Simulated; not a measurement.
Task: All-electron atom: the neptunium ion Np+ in [Rn] 5f4 6d1 7s1. All-electron calculation, scalar-relativistic Kohn-Sham, Slater X-alpha with alpha = 0.943, spin-unpolarised, spherical densities, finite nucleus; Fermi nuclear charge, rms radius 5.7436 fm. Program: a radial shooting solver on a logarithmic mesh with Libxc functionals. Some entries of the table are withheld. Estimate them.

| orbital | occ. | eigenvalue (hartree) | <1/r> (bohr^-1) | <r> (bohr) |
|---|---|---|---|---|
| 1s | 2 | -4387.386 | 125.1 | 0.01343 |
| 2s | 2 | -826.6776 | 29.53 | 0.05630 |
| 2p | 6 | -685.6591 | 24.55 | 0.05256 |
| 3s | 2 | -210.5183 | 10.89 | 0.1451 |
| 3p | 6 | -171.3930 | 9.493 | 0.1494 |
| 3d | 10 | -137.8997 | 8.801 | 0.1359 |
| 4s | 2 | -54.60094 | 4.768 | 0.3134 |
| 4p | 6 | -41.77288 | 4.189 | 0.3375 |
| 4d | 10 | -29.01799 | 3.789 | 0.3493 |
| 4f | 14 | -15.55551 | (1) | 0.3434 |
| 5s | 2 | -12.56201 | 2.168 | 0.6477 |
| 5p | 6 | -8.53730 | 1.870 | 0.7282 |
| 5d | 10 | -4.33410 | 1.560 | 0.8493 |
| 6s | 2 | -2.19905 | 0.9341 | 1.414 |
| 6p | 6 | (2) | 0.7452 | 1.736 |
| 5f | 4 | -0.53409 | 1.019 | 1.304 |
| 7s | 1 | -0.38134 | 0.3561 | 3.526 |
| 6d | 1 | -0.34507 | 0.4698 | 2.710 |

Result: 
(1) 4f <1/r> (bohr^-1): 3.453
(2) 6p eigenvalue (hartree): -1.21491

Cost: the run behind this took 0.15 s of wall time on one thread (processor not recorded).
